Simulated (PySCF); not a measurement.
NICS in isomers of C9H9FO2.

Probes without a nucleus sit at each ring's centroid and 1 Å off its mean plane on both sides; NICS is minus the shielding there, NICSzz its component along the normal. Level: GIAO PBE0/pcSseg-1 (PySCF, non-relativistic, gas phase) on the GFN2-xTB geometries, one conformer each. Atom numbers follow the mapped SMILES.

Problem. Order these rings by mean NICS(1)zz, lowest (most negative) first (ppm).
A. ring C7–C8–C9–C10–C11–C12 in `[CH3:1][O:2][C@:3]1([F:4])[CH2:5][O:6][c:7]2[cH:8][cH:9][cH:10][cH:11][c:12]21`
B. ring C2–O3–C4–C8–C9 in `[CH3:1][c:2]1[o:3][c:4]([C:5](=[O:6])[F:7])[cH:8][c:9]1[CH:10]1[CH2:11][CH2:12]1`
C. ring C7–C8–C9–C10–C12 in `[CH3:1][C:2](=[O:3])[O:4][C@@H:5]1[CH2:6][C@:7]12[CH:8]=[CH:9][C:10]([F:11])=[CH:12]2`
D. ring C3–C4–C5–C9–C10–C11 in `[CH3:1][O:2][c:3]1[cH:4][c:5]([C:6](=[O:7])[F:8])[cH:9][cH:10][c:11]1[CH3:12]`
E. ring C3–C4–C5–C6–C7–C8 in `[CH3:1][O:2][c:3]1[cH:4][cH:5][cH:6][c:7]2[c:8]1[C@H:9]([F:10])[CH2:11][O:12]2`

Solution. A (-26.6), D (-25.5), E (-23.9), B (-22.7), C (-10.4).

```json
{"SMILES": "CO[C@]1(F)COc2ccccc21", "ring": "6-membered carbocycle; formal bonds all aromatic", "NICS(0)": "-9.4", "NICS(1)": "-11.0", "NICS(1)zz": "-26.6", "HOMA": "0.99", "rms pucker (Å)": "0.01", "ring atoms with four or more neighbours": "0"}
{"SMILES": "COc1cc(C(=O)F)ccc1C", "ring": "6-membered carbocycle; formal bonds all aromatic", "NICS(0)": "-9.2", "NICS(1)": "-11.0", "NICS(1)zz": "-25.5", "HOMA": "0.97", "rms pucker (Å)": "0.00", "ring atoms with four or more neighbours": "0"}
{"SMILES": "COc1cccc2c1[C@H](F)CO2", "ring": "6-membered carbocycle; formal bonds all aromatic", "NICS(0)": "-9.8", "NICS(1)": "-10.4", "NICS(1)zz": "-23.9", "HOMA": "1.00", "rms pucker (Å)": "0.00", "ring atoms with four or more neighbours": "0"}
{"SMILES": "Cc1oc(C(=O)F)cc1C1CC1", "ring": "5-membered ring with O; formal bonds all aromatic", "NICS(0)": "-11.0", "NICS(1)": "-10.2", "NICS(1)zz": "-22.7", "HOMA": "0.56", "rms pucker (Å)": "0.00", "ring atoms with four or more neighbours": "0"}
{"SMILES": "CC(=O)O[C@@H]1C[C@]12C=CC(F)=C2", "ring": "5-membered carbocycle; formal bonds 2 double, 3 single", "NICS(0)": "-5.9", "NICS(1)": "-5.3", "NICS(1)zz": "-10.4", "HOMA": "–", "rms pucker (Å)": "0.00", "ring atoms with four or more neighbours": "1"}
```

NICS(0) gives another order. The isotropic NICS(1) ties some rings at the printed digit and otherwise keeps the order. Over the 4 rings with a HOMA value its correlation coefficient with NICS(1)zz is -0.76. HOMA uses Krygowski's 1993 parameters; it is left out where a ring has a four-coordinate atom, a triple bond, no multiple bond or a kind of bond without parameters. NICS(1) and NICS(1)zz are means over the two faces.

Cost: 5 timed runs behind this (PBE0/pcSseg-1 NMR shielding; inputs of 21 atoms) took 59 s to 2.7 min of wall time each (median 86 s), on one thread of Intel Xeon Platinum 8488C (where recorded). Some hosts were shared with other jobs.
